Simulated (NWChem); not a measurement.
```csv
,SMILES,formula,geometry optimised at
A,[Pb]([NH2])[SH],"PbNH3S, singlet",PBE0/def2-SVP
B,[NH2][Ge][SH],"GeNH3S, singlet",PBE0/def2-SVP
C,O[Si](O)(F)Cl,SiH2O2ClF,PBE0/def2-SVP
D,O[Si](O)(F)F,SiH2O2F2,PBE0/def2-SVP
```

### Question
Rank by static isotropic polarisability, lowest first, as NWChem gives it at PBE0/def2-SVPD; def2 core potentials past Kr. Flexible species stand in one conformer each, which need not be the lowest.

### Answer
D (30.9 bohr³), C (44.2 bohr³), B (66.4 bohr³), A (80.3 bohr³)
